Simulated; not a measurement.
Compare A (`F[SiH2]NC[SiH3]`) with its isomer B (`N[SiH](F)C[SiH3]`).

Isolated molecules relaxed with PBE0-D4/def2-TZVP; ΔE leaves out vibrations. CCSD(T)/CBS is the MP2 limit (def2-TZVPP, def2-QZVPP) plus CCSD(T) − MP2 in def2-TZVPP, frozen cores. DFT in def2-TZVPP. Each species was taken in one conformer, which may not be the lowest.

A:

Z-matrix (Å, degrees):
```
Si
N 1 1.696
F 1 1.605 2 114.7
H 1 1.480 2 107.2 3 118.0
H 1 1.480 2 109.2 3 -117.8
C 2 1.453 1 128.2 3 72.8
H 2 1.009 1 116.6 3 -88.2
Si 6 1.891 2 116.9 1 27.4
H 6 1.098 2 109.8 1 146.9
H 6 1.100 2 112.0 1 -95.7
H 8 1.486 6 111.7 2 -63.2
H 8 1.485 6 111.6 2 59.4
H 8 1.487 6 105.9 2 178.3
```

B:

Z-matrix (Å, degrees):
```
Si
F 1 1.608
C 1 1.853 2 107.6
N 1 1.700 2 113.5 3 -121.3
H 1 1.481 2 105.2 3 121.2
Si 3 1.874 1 114.1 2 -173.4
H 3 1.096 1 109.3 2 -51.2
H 3 1.095 1 108.3 2 64.5
H 4 1.007 1 122.1 2 79.7
H 4 1.006 1 121.5 2 -73.5
H 6 1.488 3 110.7 1 -167.8
H 6 1.487 3 110.7 1 -47.7
H 6 1.487 3 110.2 1 72.5
```

Question: Which is lower in electronic energy at CCSD(T)/CBS, and by how much? (Estimate.)

Answer: The calculation gave: B, by 114.8 kJ/mol.

Question: Give E(B) − E(A) in kJ/mol with CCSD(T)/def2-TZVPP, HF/def2-TZVPP, PBE0-D4, CCSD/def2-TZVPP, MP2/def2-TZVPP, ωB97M-V, B2PLYP. (An estimate is asked.)

Answer: The calculation gave: CCSD(T)/def2-TZVPP -112.9, HF/def2-TZVPP -110.2, PBE0-D4 -112.6, CCSD/def2-TZVPP -112.9, MP2/def2-TZVPP -117.8, ωB97M-V -114.9, B2PLYP -111.9. None reverses the order clearly.

Largest T1 diagnostic: 0.011.

From PBE to PBE0 (25 % exact exchange), in def2-TZVPP and without D4, E(B) − E(A) moves by −3.7 kJ/mol.

Wall-clock times of runs on species here (13 atoms): PBE0-D4/def2-TZVPP single point (2 runs), 2.2 to 3.3 s each; wB97M-V/def2-TZVPP single point (2 runs), 7 to 13 s each; MP2/def2-QZVPP single point (2 runs), 25 to 27 s each; PBE0-D4/def2-TZVP relaxation (2 runs), 19 to 43 s each; CCSD(T)/def2-TZVPP single point (2 runs), 86 s to 3.8 min each. They ran on 4 threads of Arm Neoverse V2 or Intel Xeon 6975P-C. The hosts were shared, so the times are rough. The program was a development build.
